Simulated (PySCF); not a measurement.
Geometry (Å), atoms numbered from 1 in this order:
```xyz
25

C    -2.702   -1.610   -0.029
N    -2.068   -0.326   -0.175
C    -2.461    0.653    0.806
Si   -1.157    0.143   -1.569
N     0.259    1.008   -1.041
C     0.762    2.191   -1.693
C     1.095    0.449   -0.013
C     2.328   -0.292   -0.568
C     3.170   -0.840    0.486
N     3.812   -1.264    1.350
H    -3.804   -1.554   -0.136
H    -2.330   -2.314   -0.788
H    -2.493   -2.047    0.965
H    -1.892    1.584    0.665
H    -3.540    0.901    0.751
H    -2.259    0.294    1.833
H    -0.896   -1.147   -2.285
H    -1.816    1.100   -2.516
H     1.667    2.011   -2.304
H    -0.003    2.606   -2.366
H     1.015    2.974   -0.953
H     1.437    1.242    0.678
H     0.500   -0.255    0.589
H     2.001   -1.115   -1.225
H     2.940    0.384   -1.185
```

Geometry: PBE0-D3(BJ)/def2-SVP; GIAO shifts from PySCF 2.14.0 with density-fitted response routines, gas phase, non-relativistic, averaged over equivalent atoms.

At HF/pcSseg-1 (252 basis functions, 35 s wall time on 1 thread of an Arm Neoverse V1, shared host):
```json
{"atoms": "C9", "δ (ppm)": "129.4"}
{"atoms": "C7", "δ (ppm)": "41.5"}
{"atoms": "C1/C3", "δ (ppm)": "34.1"}
{"atoms": "C6", "δ (ppm)": "33.0"}
{"atoms": "C8", "δ (ppm)": "13.3"}
{"atoms": "N10", "δ (ppm)": "312.4"}
{"atoms": "N5", "δ (ppm)": "14.1"}
{"atoms": "N2", "δ (ppm)": "3.7"}
{"atoms": "Si4", "δ (ppm)": "-23.4"}
{"atoms": "H17/H18", "δ (ppm)": "4.07"}
{"atoms": "H22/H23", "δ (ppm)": "2.65"}
{"atoms": "H19/H20/H21", "δ (ppm)": "2.41"}
{"atoms": "H11/H12/H13/H14/H15/H16", "δ (ppm)": "2.35"}
{"atoms": "H24/H25", "δ (ppm)": "2.02"}
```

δ = σ(ref) − σ, references computed at the same level: ¹³C (σ = 190.85 ppm) and ²⁹Si (σ = 393.43 ppm) and ¹H (σ = 31.69 ppm) vs TMS; NH3 for ¹⁵N (σ = 265.72 ppm).

**Question.** Estimate the result of repeating the calculation with PBE0/pcSseg-1.

**Answer.** 
```tsv
atoms	δ at PBE0/pcSseg-1	change
C9	123.2	-6.2
C7	47.1	+5.6
C1/C3	37.7	+3.6
C6	36.4	+3.4
C8	15.0	+1.7
N10	305.4	-7.0
N5	38.5	+24.4
N2	27.2	+23.5
Si4	-21.3	+2.1
H17/H18	4.70	+0.63
H22/H23	2.92	+0.27
H19/H20/H21	2.56	+0.15
H11/H12/H13/H14/H15/H16	2.51	+0.16
H24/H25	2.13	+0.11
```

References, each an isolated molecule treated in the same way: ¹³C (184.41 ppm), ²⁹Si (351.99 ppm), ¹H (31.27 ppm) vs TMS; ¹⁵N (265.67 ppm) against NH3.

The largest change is at N5 (nitrogen bonded to 2 C, Si). Cost: 252 basis functions, 63 s wall time on 1 thread of an Arm Neoverse V1, shared host. The order of the carbon signals is the same at both levels.

Experimental scales use liquid or dissolved standards, which lie at an offset from isolated NH3 (liquid NH3: subtract about 20 ppm). Unscaled 15N shifts of sp2 nitrogen come out 20 to 40 ppm too high even then.
